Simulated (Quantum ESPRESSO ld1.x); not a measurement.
Results of a calculation; reference values are marked as such.
Question: The polonium ion Po71+, 13 electrons, occupied as [Ne] 3s2 3p1. Code: ld1.x of Quantum ESPRESSO 7.5. Model: Dirac Kohn-Sham, BLYP, spin-unpolarised, spherical densities, point nucleus; open shells are shared between the two j in proportion to 2j + 1. Some entries of the table are withheld. Estimate them.

| orbital | occ. | eigenvalue (hartree) | <1/r> (bohr^-1) | <r> (bohr) |
|---|---|---|---|---|
| 1s1/2 | 2 | -3662.62 | 105.5 | (1) |
| 2s1/2 | 2 | (2) | 26.52 | 0.06384 |
| 2p1/2 | 2 | -824.695 | (3) | (4) |
| 2p3/2 | 4 | -731.841 | (5) | (6) |
| 3s1/2 | 2 | -344.388 | 10.60 | 0.1551 |
| 3p1/2 | 0.333333 | -336.989 | 10.51 | 0.1449 |
| 3p3/2 | 0.666667 | -311.706 | 8.970 | 0.1580 |

Answer: 
(1) 1s1/2 <r> (bohr): 0.01552
(2) 2s1/2 eigenvalue (hartree): -845.393
(3) 2p1/2 <1/r> (bohr^-1): 26.38
(4) 2p1/2 <r> (bohr): 0.05219
(5) 2p3/2 <1/r> (bohr^-1): 20.80
(6) 2p3/2 <r> (bohr): 0.06103

Cost: the calculation behind this took 1 s (wall time) on one thread (processor not recorded).
